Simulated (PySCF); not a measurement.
Structure elucidation problem

The spectra below were simulated for a compound C8H14OSi.

¹H NMR (500 MHz, computed): δ 6.64 (d, 1H), 6.21 (d, 1H), 5.76 (m, 1H), 5.61 (m, 1H), 4.18 (t, 3H), 2.72 (t, 2H), 2.09 (s, 3H), 0.76 (m, 2H).

¹³C{¹H} NMR (computed): δ 211.5 (C), 153.5 (CH), 152.8 (C), 135.3 (CH2), 132.5 (CH), 43.6 (CH2), 24.1 (CH3), 5.0 (CH2).

No solvent, non-relativistic, one averaged value for each set of equivalent atoms, single conformer. GIAO PBE0/pcSseg-1 shieldings; geometry: GFN2-xTB; PySCF.

Shifts are taken against calculated references (same method and geometry level): ¹H (σ = 31.72 ppm) and ¹³C (σ = 186.93 ppm) vs TMS.

Which of these isomers gave the spectra?
A. CCOC1=C[SiH2][C@H]2C[C@@H]1C2
B. C=C(/C=C\O/C=C/C)[SiH2]C
C. C=C(C)/C=C\C(=O)CC[SiH3]
D. C#C[Si@]1(C)C[C@@H](COC)C1
E. CC#C[C@@](C)(C=O)[C@H](C)[SiH3]

Answers

C. 

- The formula gives 3 degrees of unsaturation (no ring in the answer).
- 8 carbon signals for 8 carbons: no two carbons are equivalent.
- Carbon types of the structure: 2 × C, 2 × CH, 3 × CH2, 1 × CH3, leaving 3 H on heteroatoms.
- δC 211.5: ketone carbonyl carbon; low-lying n→π* states of the double bond to the heteroatom give a large paramagnetic term (-277 ppm).
- δC 153.5: β carbon of a C=C–C=O unit; conjugation with the carbonyl draws π density from the β position.
- δC 152.8: fully substituted alkene carbon; as expected for a trigonal carbon in a double bond.
- δC 135.3: terminal =CH2 carbon; as expected for a trigonal carbon in a double bond.
- δC 132.5: α carbon of a C=C–C=O unit; as expected for a trigonal carbon in a double bond.

The others: CCOC1=C[SiH2][C@H]2C[C@@H]1C2 would give 7 carbon signals, not 8; C#C[Si@]1(C)C[C@@H](COC)C1 would give 7 carbon signals, not 8; C=C(/C=C\O/C=C/C)[SiH2]C would give 9 signals for carbon-bound and other non-exchanging H, not 8; CC#C[C@@](C)(C=O)[C@H](C)[SiH3] would give 6 signals for carbon-bound and other non-exchanging H, not 8.

Shifts are as computed. Against solution values, carbons near 30 ppm lie about +3 ppm off and those near 130 ppm about +5 ppm. Of 1309 compounds with measured shifts, 239 miss one by over three times the rms of a fit or turn the order of signals round; such compounds aren't used in these exercises. No couplings were computed; multiplicities are counted from neighbouring protons, with m where these are inequivalent, close in shift, in a saturated or five-membered ring or joined by F or P, and br s for small geminal =CH2 splittings.

Run times: 5 timed runs behind this (PBE0/pcSseg-1 NMR shielding; inputs of 24 atoms) took 72 s to 3.6 min of wall time each (median 1.8 min), on one thread of various Arm Neoverse and Intel Xeon processors. The hosts were shared with other jobs, which can slow a run.
